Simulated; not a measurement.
Neutral calcium, 20 electrons, occupied as [Ar] 4s1.5 3d0.5 (fractional occupations, a model configuration).

All-electron calculation, scalar-relativistic Kohn-Sham, r2SCAN, spin-polarised, spherical densities, finite nucleus; open shells are filled with parallel spins first; meta-GGA in the generalised Kohn-Sham scheme; Fermi nuclear charge, rms radius 3.4776 fm. Program: a radial shooting solver on a logarithmic mesh with Libxc functionals.

Energy parts (Ry):
total: -1360.94494
kinetic: 1370.22904
electron-nucleus: -3233.51833
Hartree: 574.78587
exchange-correlation: -72.44152

Orbitals (lengths in bohr, moments of r in powers of bohr; r(max) is where P^2 peaks):
orbital  occ.  eigenvalue (Ry)      <r^4>   r(max)
1s up       1        -291.4984  0.0001632  0.05029
1s down     1        -291.4980  0.0001632  0.05029
2s up       1        -30.82745    0.04336   0.2994
2s down     1        -30.82176    0.04333   0.2994
2p up       3        -24.80298    0.03669   0.2467
2p down     3        -24.79835    0.03665   0.2467
3s up       1         -3.49730      3.973   0.9948
3s down     1         -3.47136      3.951   0.9948
3p up       3         -2.03684      6.785    1.052
3p down     3         -2.00920      6.611    1.052
4s up       1         -0.28196      612.3    3.500
4s down   0.5         -0.22223      838.9    3.671
3d up     0.5         -0.07941      440.1    1.330
3d down     0         -0.03368      465.1    1.312

The highest occupied level is 3d up at -1.080 eV. Summed over all electrons, <r^2> = 52.51 bohr^2, which gives a Langevin (diamagnetic) susceptibility term of -41.6 x 10^-6 cm^3/mol. The density falls to 0.001 e/bohr^3 at r = 5.01 bohr. Spin moment in Bohr magnetons: 1. The spin density at the nucleus is 1.079 e/bohr^3 (1s 0.027, 2s -0.055, 3s 0.000, 4s 1.107). The electron density at the nucleus is 6184 e/bohr^3 (large components only).

Time and hardware: the calculation behind this needed 0.28 s (wall time) on one thread (processor not recorded).
